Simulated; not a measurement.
Family: metal phthalocyanines. Gas-phase values, no solvent. Each species was relaxed from one start; no search for lower structures was made at this level. Multiplicities of some members were assumed. In the def2 sets, heavy atoms carry core potentials.

Method: PBE-D3(BJ)/def2-SVP. All candidates: neutral, multiplicity 1.

The LUMO is -3.65 eV, the vertical electron affinity (Delta-SCF) is 2.17 eV and the HOMO is -5.06 eV.

Question: Which member has these values?
A) hexadecafluoro Zn phthalocyanine
B) Pt phthalocyanine
C) Mg phthalocyanine
D) titanyl phthalocyanine

Answer: D, titanyl phthalocyanine. The others give hexadecafluoro Zn phthalocyanine: -4.10 eV, 2.63 eV, -5.40 eV; Mg phthalocyanine: -3.47 eV, 1.99 eV, -4.90 eV; Pt phthalocyanine: -3.44 eV, 1.94 eV, -5.01 eV
